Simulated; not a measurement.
Md6+, 95 electrons, occupied as [Rn] 5f9 (the NIST ground configuration).

All-electron calculation, Dirac Kohn-Sham, exchange-only PBE, spin-unpolarised, spherical densities, finite nucleus; open shells fill j = l - 1/2 first; Fermi nuclear charge, rms radius 5.89 fm (estimated from 0.836 A^(1/3) + 0.57 fm). Program: a radial shooting solver on a logarithmic mesh with Libxc functionals.

Energy parts (eV):
part                   energy
total              -974075.19
kinetic            1263092.68
electron-nucleus  -2571896.94
Hartree             350027.72
exchange            -15298.66

Orbitals (lengths in bohr, moments of r in powers of bohr; r(90%) holds 90 % of the orbital's charge):
| orbital | occ. | eigenvalue (eV) | <1/r> | r(90%) |
|---|---|---|---|---|
| 1s1/2 | 2 | -145853.2 | 146.4 | 0.0221 |
| 2s1/2 | 2 | -28329.41 | 37.89 | 0.0777 |
| 2p1/2 | 2 | -27456.18 | 37.99 | 0.0666 |
| 2p3/2 | 4 | -21298.06 | 25.41 | 0.0819 |
| 3s1/2 | 2 | -7421.734 | 13.61 | 0.189 |
| 3p1/2 | 2 | -7011.484 | 13.55 | 0.181 |
| 3p3/2 | 4 | -5558.366 | 10.21 | 0.209 |
| 3d3/2 | 4 | -4912.609 | 10.11 | 0.186 |
| 3d5/2 | 6 | -4635.623 | 9.509 | 0.194 |
| 4s1/2 | 2 | -2052.292 | 5.840 | 0.393 |
| 4p1/2 | 2 | -1859.910 | 5.738 | 0.393 |
| 4p3/2 | 4 | -1463.531 | 4.594 | 0.448 |
| 4d3/2 | 4 | -1160.009 | 4.422 | 0.449 |
| 4d5/2 | 6 | -1090.042 | 4.210 | 0.464 |
| 4f5/2 | 6 | -690.1623 | 3.975 | 0.456 |
| 4f7/2 | 8 | -670.5994 | 3.895 | 0.463 |
| 5s1/2 | 2 | -540.1630 | 2.661 | 0.783 |
| 5p1/2 | 2 | -459.8187 | 2.552 | 0.811 |
| 5p3/2 | 4 | -355.5593 | 2.115 | 0.925 |
| 5d3/2 | 4 | -237.4593 | 1.904 | 1.02 |
| 5d5/2 | 6 | -221.8590 | 1.820 | 1.06 |
| 6s1/2 | 2 | -140.4592 | 1.161 | 1.65 |
| 6p1/2 | 2 | -114.2949 | 1.059 | 1.80 |
| 6p3/2 | 4 | -94.1557 | 0.8860 | 2.08 |
| 5f5/2 | 6 | -89.4548 | 1.390 | 1.44 |
| 5f7/2 | 3 | -86.8266 | 1.359 | 1.47 |

The highest occupied level is 5f7/2 at -86.827 eV. For comparison, the ionisation energy in NIST's Atomic Spectra Database is 96 eV (theoretical). In exact Kohn-Sham theory the highest level is minus the ionisation energy, but local and semilocal functionals leave it too shallow, through self-interaction and a potential that decays too fast; potentials with the right tail come closer. Summed over all electrons, <r^2> = 38.63 bohr^2, which gives a Langevin (diamagnetic) susceptibility term of -30.6 x 10^-6 cm^3/mol. The density falls to 0.001 e/bohr^3 at r = 2.94 bohr. The electron density at the nucleus is 1.328e+07 e/bohr^3.

Beside tabulated values, note that spin-unpolarised runs miss the spin-polarisation part of the exchange energy of open shells.

Cost: the calculation behind this needed 0.25 s on one thread (processor not recorded).
